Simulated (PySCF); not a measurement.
Isomers of C9H13F, from PySCF, PBE0-D3(BJ)/def2-SVP geometry optimisation, gas phase. One conformer each, no zero-point energy, no frequencies.

Question: Which isomer lies lowest at this level?
A. `[CH2:1]=[CH:2][C:3]1=[CH:4][C@@H:5]([F:6])[C@H:7]([CH2:8][CH3:9])[CH2:10]1` with C1–C2–C3–C4 177°, C5–C7–C8–C9 61°, C3–C4–C5–F6 -136°, C4–C5–C7–C8 149°, C5–C7–C10–C3 -21°, C2–C3–C10–C7 -169°: A = 2603, B = 776.5, C = 622.0 MHz, dipole 1.85 D
B. `[CH2:1]=[CH:2]/[C:3](=[CH:4]\[CH2:5][F:6])[C:7](=[CH2:8])[CH2:9][CH3:10]` with C1–C2–C3–C4 -161°, C3–C4–C5–F6 -169°, C2–C3–C7–C8 43°, C3–C7–C9–C10 65°: A = 1544, B = 842.5, C = 656.2 MHz, dipole 1.61 D
C. `[CH3:1][CH2:2][C@@:3]12[CH:4]=[CH:5][C@@:6]([F:7])([CH2:8][CH2:9]1)[CH2:10]2` with C1–C2–C3–C4 60°: A = 2532, B = 1026, C = 950.9 MHz, dipole 1.95 D

Answer: C. That is `CC[C@@]12C=C[C@@](F)(CC1)C2`, 8.1 kcal/mol below the next.

```tsv
SMILES	mapped SMILES	E (Eh)	relative (kcal/mol)	relative (kJ/mol)	dipole (D)
CC[C@@]12C=C[C@@](F)(CC1)C2	[CH3:1][CH2:2][C@@:3]12[CH:4]=[CH:5][C@@:6]([F:7])([CH2:8][CH2:9]1)[CH2:10]2	-449.78373	0.0	0.0	1.95
C=CC1=C[C@@H](F)[C@H](CC)C1	[CH2:1]=[CH:2][C:3]1=[CH:4][C@@H:5]([F:6])[C@H:7]([CH2:8][CH3:9])[CH2:10]1	-449.77084	8.1	33.8	1.85
C=C/C(=C\CF)C(=C)CC	[CH2:1]=[CH:2]/[C:3](=[CH:4]\[CH2:5][F:6])[C:7](=[CH2:8])[CH2:9][CH3:10]	-449.72377	37.6	157.4	1.61
```

As drawn, the lowest has a quaternary carbon, which the highest lacks.

Cost: 3 timed runs behind this (PBE0-D3(BJ)/def2-SVP geometry optimisation; inputs of 23 atoms) took 2.3 to 13 min of wall time each, on one thread of Intel Xeon Platinum 8259CL (where recorded). Some hosts were shared with other jobs, which can slow a run.
